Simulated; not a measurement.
Species: PH₄, charge 0, doublet.
wB97X-D3(BJ)/def2-SVP geometry:
```xyz
5

P     -0.0709     0.2161     0.0976
H      0.4842    -0.5900    -1.0039
H      0.7664    -0.4065     1.0683
H     -1.1459    -0.6940     0.3150
H      0.9592    -1.5504    -1.8431
```
Charge 0, spin multiplicity 2.

Hartree-Fock and CCSD(T) correlation energies in hartree. Radicals and triplets start from unrestricted determinants; spin-orbit coupling is neglected. Cores are frozen in correlated methods. No relativity.

```tsv
basis	X	E(HF)	E(corr, CCSD(T))
cc-pV(T+d)Z	3	-342.97555	-0.21407
cc-pV(Q+d)Z	4	-342.97934	-0.22525
cc-pV(5+d)Z	5	-342.98012	withheld
```

Fit E(corr) = E∞ + A/X³ to X = 3 and 4, predict X = 5, and compare with the run.

A = (-0.21407 - (-0.22525))/(1/27 - 1/64) = 0.5221; E∞ = -0.22525 - A/64 = -0.23341; at X = 5, E∞ + A/125 = -0.22923. The run gave -0.22877, 0.46 mEh above the prediction. The same form on X = 4 and 5 gives E∞ = -0.23246, 0.95 mEh above the first estimate.
